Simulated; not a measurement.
Input file for `F[CH]([SbH2])C(=[Se])Br`:

```yaml
crystal:
  periodic: [false, false, false]
  atoms:
    - {symbol: F, position_ang: [1.191212, -0.386230, -1.106553]}
    - {symbol: C, position_ang: [0.009478, 0.098530, -0.637866]}
    - {symbol: Sb, position_ang: [-0.908697, -1.400050, 0.757957]}
    - {symbol: C, position_ang: [0.156644, 1.370487, 0.077605]}
    - {symbol: Se, position_ang: [1.644572, 2.087471, 0.644194]}
    - {symbol: Br, position_ang: [-1.559924, 2.163183, 0.359910]}
    - {symbol: H, position_ang: [-0.702780, 0.183410, -1.464564]}
    - {symbol: H, position_ang: [0.548999, -1.459892, 1.642717]}
    - {symbol: H, position_ang: [-0.379515, -2.656919, -0.273401]}
basis:
  gaussian: {orbitals: def2-SVP}
correlation: {method: ccsd_t}
```

```sh
$ dft run in.yaml --threads 4 --pin off --events-out ev --progress --plain
```

Log, shortened:

```
Functional definition: HF
1521 factors; integrals over basis functions are off by at most 1.4e-3 eV
mean field evaluation 1: about -146601.0294 eV, gradient 3.0e1 eV
mean field evaluation 2: about -146601.1346 eV, gradient 3.0e1 eV
mean field evaluation 4: about -146603.8715 eV, gradient 4.5e0 eV
mean field evaluation 8: about -146603.9791 eV, gradient 5.1e-1 eV
mean field evaluation 16: about -146603.9824 eV, gradient 2.1e-6 eV
mean field -146603.98239885 eV, -5387.5969814092 hartree, gradient 2.1e-6 eV, S^2 0.000000; 1 other end points of the search recorded, 0 dependent functions left out; unrestricted orbitals would lower it
25 core orbitals not correlated: weight in the atoms' cores, before any rotation towards them, 1.000 or more for the frozen orbitals, at most 0.000 for the correlated occupied ones
reference -146603.98239885 eV, -5387.5969814092 hartree; 33, 33 occupied and 89, 89 virtual orbitals, 1521 factors
second order -28.50804431 eV of doubles, -0.00000000 eV of singles
cycle   1  -28.18613729 eV  change    3.2e-1 eV  update   1.5e-1
cycle   2  -28.99366180 eV  change   -8.1e-1 eV  update   4.9e-2
cycle   3  -29.19757010 eV  change   -2.0e-1 eV  update   2.7e-2
cycle   4  -29.17963885 eV  change    1.8e-2 eV  update   8.1e-3
cycle   5  -29.17947146 eV  change    1.7e-4 eV  update   4.2e-3
cycle   6  -29.18080862 eV  change   -1.3e-3 eV  update   1.3e-3
cycle   7  -29.18026019 eV  change    5.5e-4 eV  update   6.2e-4
cycle   8  -29.18010032 eV  change    1.6e-4 eV  update   2.9e-4
cycle   9  -29.18031855 eV  change   -2.2e-4 eV  update   1.5e-4
cycle  10  -29.18036129 eV  change   -4.3e-5 eV  update   9.3e-5
cycle  11  -29.18032349 eV  change    3.8e-5 eV  update   5.6e-5
perturbative correction -0.97886672 eV, -0.0359726886 hartree
Total energy: -146634.14158906 eV, -5388.7053112070 hartree
```

Hardware: 4 threads of a server CPU on a shared host. Wall time 61 s, peak host memory 1.3 GiB.

The correlation energy is -30.159 eV, 3.2 % of it from (T); the T1 diagnostic reads 0.0122.
